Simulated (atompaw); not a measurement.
LDA (PW92) PAW (atompaw) dataset for mercury (Hg), scalar-relativistic all-electron reference.

atompaw 4.2.0.5 was run on this input:

```
Hg 80
LDA-PW scalarrelativistic loggrid 2001 logderivrange -11 5 401
6 6 5 4 0 0
6 1 0
0 0 0
c
c
c
c
v
v
c
c
c
v
v
c
c
v
c
2
2.25 2.00 2.05 1.90
n
n
y
0.5
n
custom polynom vanderbiltortho besselshape
bessel
1.70
1.65
1.10
2.25
2.25
2.25
PWSCFOUT
UPFDX 0.0125d0 UPFXMIN -7.d0 UPFZMESH 80.d0
END
```

Command:

```bash
atompaw < Hg.input > Hg.log
```

Resulting log (summary file):

```
Completed calculations for Hg (AE)

 Exchange-correlation type: LDA, Perdew-Wang correlation

 Radial integration grid is logarithmic
 r0 =   8.5902065E-05 h =   6.8721652E-03   n =      2001 rmax =   8.0000000E+01

 Scalar relativistic calculation

 AEatom converged in  37 iterations
   nz     =  80.00
   delta  =       3.310408182304E-15

 All Electron Orbital energies:
  n  l      occupancy      energy
  1  0      2.0000000E+00 -6.1093434E+03
  2  0      2.0000000E+00 -1.0828639E+03
  3  0      2.0000000E+00 -2.5694162E+02
  4  0      2.0000000E+00 -5.6443058E+01
  5  0      2.0000000E+00 -8.7139153E+00
  6  0      2.0000000E+00 -5.2391853E-01
  2  1      6.0000000E+00 -9.3401248E+02
  3  1      6.0000000E+00 -2.1394878E+02
  4  1      6.0000000E+00 -4.2345802E+01
  5  1      6.0000000E+00 -4.9068076E+00
  6  1      0.0000000E+00 -8.6990056E-02
  3  2      1.0000000E+01 -1.6867715E+02
  4  2      1.0000000E+01 -2.5627700E+01
  5  2      1.0000000E+01 -7.4006184E-01
  4  3      1.4000000E+01 -7.0797576E+00

 Total energy
   Total                    :   -39223.95200846091757

 ---
 Completed calculations for Hg (SC)

 Exchange-correlation type: LDA, Perdew-Wang correlation

 Radial integration grid is logarithmic
 r0 =   8.5902065E-05 h =   6.8721652E-03   n =      2001 rmax =   8.0000000E+01

 Scalar relativistic calculation

 SCatom converged in   4 iterations
   nz     =  80.00
   delta  =       3.504978191973E-15

 Valence Electron Orbital energies:
  n  l      occupancy      energy
   5  0      2.0000000E+00 -8.7139153E+00
   6  0      2.0000000E+00 -5.2391853E-01
   5  1      6.0000000E+00 -4.9068076E+00
   6  1      0.0000000E+00 -8.6990056E-02
   5  2      1.0000000E+01 -7.4006184E-01

 Total energy
   Total                    :   -39223.95200845518411
   Valence                  :     -989.88520046478482

 PAW parameters:
       lmax =            2
         rc =    2.2599347924361353
        irc =         1482
   rc_shape =    2.0107432726019554
    rc_vloc =    2.0526298166940058
    rc_core =    1.9031772093148120
   Vloc: truncated form - Vps(r)=A.sin(qr)/r for r<rc
   Projector type: polynomial pseudization + Vanderbilt ortho.
   Bessel compensation charge shape zeroed at   2.0107E+00

 Number of basis functions     6
 No.   n  nodes  l      Energy         Cp coeff         Occ
  1    5    4    0   -0.8713915E+01 -0.2489977E+00  0.2000000E+01
  2    6    5    0   -0.5239185E+00 -0.5833553E+01  0.2000000E+01
  3    5    3    1   -0.4906808E+01 -0.1597261E+00  0.6000000E+01
  4    6    4    1   -0.8699006E-01  0.1976913E+02  0.0000000E+00
  5    5    2    2   -0.7400618E+00  0.6174142E+02  0.1000000E+02
  6  999    3    2    0.5000000E+00  0.1961198E+02  0.0000000E+00

 Eigenvalues of overlap operator (in the basis of projectors):
    1        5.45344681E-01
    2        7.30372040E-01
    3        1.43650672E+00
    4        6.61178169E+00
    5        5.97553528E+01
    6        2.14575693E+02

 Orbital leakage outside PAW augmentation regions
   orb  is_core?  %out_of_sphere
   1 0    T           0.00
   2 0    T           0.00
   3 0    T           0.00
   4 0    T           0.00
   5 0    F           0.06
   6 0    F          62.41
   2 1    T           0.00
   3 1    T          -0.00
   4 1    T           0.00
   5 1    F           0.50
   6 1    F          91.05
   3 2    T           0.00
   4 2    T           0.00
   5 2    F          11.73
   4 3    T           0.00

 Summary of PAW energies
   Total valence energy     :   -989.88521554782506
   Smooth energy            :    116.16136321369827
   One center               :  -1106.04657876152328
   Smooth kinetic           :     66.91021130894420
   Vloc energy              :     49.45958125548476
   Smooth exch-corr         :    -21.09722808264560
   One-center xc            :   -698.12553105363702
```

The run took about 9.7 s on one core of a shared server CPU.
